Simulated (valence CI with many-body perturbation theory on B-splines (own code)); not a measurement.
**Level structure of Fr XXXVIII**

Calculated by configuration interaction combined with many-body perturbation theory (CI+MBPT): four valence electrons over a frozen Dirac-Fock core [Kr] 4d10, radial functions for each j: 8 s, 8 p, 9 d, 9 f, 6 g, 3 h, 2 i, with the one-electron correlation potential Σ1, the two-electron term Σ2, the three-electron term Σ3, Breit, model QED; selected CI, second order for the rest, scaled by the run's own slope (own B-spline code, finite nucleus).

No measured spectrum was set against this ion. As an estimate, large intervals hold to a few tenths of a per cent, small ones and those within an open d or f shell to about a per cent. Core correlation moves these levels by up to 6900 cm⁻¹, and in measured spectra 5 to 20 % of such shifts remained as error; rates that hang on mixing are uncertain with them. Only levels of the ground parity were solved; by the run's estimate the other parity begins above the list, which can be wrong where configurations are misplaced.

Levels 46 to 64 of 64, with energies above the lowest level, (4f5/2^4) J=4. "Leading %" is the weight of the configuration and term that name the level; weights of strongly mixed levels are sums over their largest components and can fall short. In the jj column 3d3/2^4 stands for four electrons in 3d with j = 3/2.

```csv
No.,Configuration,Term,J,E (cm⁻¹),Leading %,g,Second component,Leading jj
46,4f⁴,⁵I,8,238430,38,1.074,28 % 4f⁴ ³M,4f5/2 4f7/2^3 (74 %)
47,4f⁴,³H,5,242340,57,1.075,20 % 4f⁴ ³G,4f5/2^2 4f7/2^2 (83 %)
48,4f⁴,³G,4,242990,50,1.073,14 % 4f⁴ ³H,4f5/2^2 4f7/2^2 (64 %)
49,4f⁴,³F,3,243140,44,1.011,32 % 4f⁴ ³G,4f5/2^2 4f7/2^2 (73 %)
50,4f⁴,³I,5,245960,41,1.016,23 % 4f⁴ ¹H,4f5/2^2 4f7/2^2 (45 %)
51,4f⁴,³F,2,254390,44,1.006,21 % 4f⁴ ¹D,4f5/2^2 4f7/2^2 (67 %)
52,4f⁴,³G,3,256290,34,1.087,30 % 4f⁴ ⁵D,4f5/2^2 4f7/2^2 (63 %)
53,4f⁴,⁵D,0,262630,49,,30 % 4f⁴ ³P,4f5/2^2 4f7/2^2 (84 %)
54,4f⁴,¹L,8,263040,52,1.055,47 % 4f⁴ ³K,4f5/2^2 4f7/2^2 (96 %)
55,4f⁴,³D,1,267880,54,0.774,34 % 4f⁴ ³P,4f5/2 4f7/2^3 (96 %)
56,4f⁴,³K,7,268310,66,1.052,32 % 4f⁴ ³I,4f5/2^2 4f7/2^2 (96 %)
57,4f⁴,³L,9,268750,69,1.075,31 % 4f⁴ ³M,4f5/2 4f7/2^3 (99 %)
58,4f⁴,³F,3,269600,50,1.148,31 % 4f⁴ ³D,4f5/2 4f7/2^3 (78 %)
59,4f⁴,³G,4,270870,54,1.019,18 % 4f⁴ ³H,4f5/2 4f7/2^3 (57 %)
60,4f⁴,³F,2,270940,35,1.184,35 % 4f⁴ ³P,4f5/2 4f7/2^3 (78 %)
61,4f⁴,³H,6,272390,51,1.088,22 % 4f⁴ ³I,4f5/2 4f7/2^3 (62 %)
62,4f⁴,³H,5,276410,46,1.060,32 % 4f⁴ ³G,4f5/2^2 4f7/2^2 (55 %)
63,4f⁴,³G,5,279430,29,1.078,25 % 4f⁴ ³I,4f5/2 4f7/2^3 (66 %)
64,4f⁴,¹G,4,280340,31,1.045,24 % 4f⁴ ³F,4f5/2^2 4f7/2^2 (52 %)
```

Where two levels of one J and parity lie close, their mixing, g and order are uncertain.

Time and hardware: the calculation behind this took 4.6 min of wall time on one thread of Intel Xeon at 2.3 GHz. The host was shared with other jobs.
